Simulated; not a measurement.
Starting geometry of a relaxation: C2H6Cl2Si2 (intended: SMILES Cl[C@H]1[SiH2]C[Si@@H]1Cl), positions of C2 and Cl6 exchanged.

```xyz
12

Cl     0.0519     2.1520    -1.5574
C     -2.7659    -1.1319     0.1900
Si     1.3013    -0.3201    -0.3813
C      0.2878    -0.4719     1.1802
Si    -1.2382     0.2823     0.4133
Cl    -0.2223     0.4443    -1.1439
H     -0.6264    -0.1509    -1.9884
H      1.6134    -1.6322    -0.9663
H      2.4077     0.6373    -0.2338
H      0.6930     0.1567     1.9995
H      0.1297    -1.5303     1.4724
H     -1.6320     1.5647     1.0156
```
Charge 0, spin multiplicity 1.

Where does a relaxation with PBE0/def2-TZVP, restricted take it?

After 60 energy evaluations the energy has fallen by 465.4 kcal/mol and it rearranges, SMILES Cl/C=[SiH]\C[SiH2]Cl. Against the start: No longer counted as bonds: Cl1–Cl6 (1.78 → 5.92 Å), Si3–Cl6 (1.87 → 4.56 Å), Si5–Cl6 (1.87 → 3.04 Å), Cl6–H7 (1.11 → 2.37 Å). Newly counted as bonds: Cl1–Si3 (3.01 → 2.06 Å), C2–Cl6 (3.28 → 1.73 Å), C2–H7 (3.21 → 1.08 Å). The end point (C1): very flat minimum (lowest mode 18 cm⁻¹; its symmetry is not resolved).

Final geometry:
```xyz
12

Cl     1.5310     2.6024     0.3139
C     -1.9981    -0.7318    -1.1144
Si     1.8091     0.5677     0.1395
C      0.3510    -0.3103     0.9066
Si    -1.2873     0.1504     0.1668
Cl    -1.2962    -2.1421    -1.8231
H     -2.9499    -0.4620    -1.5558
H      1.9166     0.2448    -1.3006
H      3.0701     0.2348     0.8447
H      0.3417    -0.1136     1.9829
H      0.4915    -1.3871     0.7562
H     -1.9795     1.3466     0.6832
```

Another start of this set ends 32.4 kcal/mol lower at this level (bonds 1 Cl–Si, 1 C–Cl, 3 C–H, 4 C–Si, 3 H–Si, 1 Si–Si; C1). Bonds are judged by distance (1.2 times the sum of covalent radii, 1.32 for bridging hydrogen, 1.5 where pieces are held stiffly; atoms across a flat four-ring of two O, N, S or halogen bridges, and doubly bridged s-block atoms, are not joined).
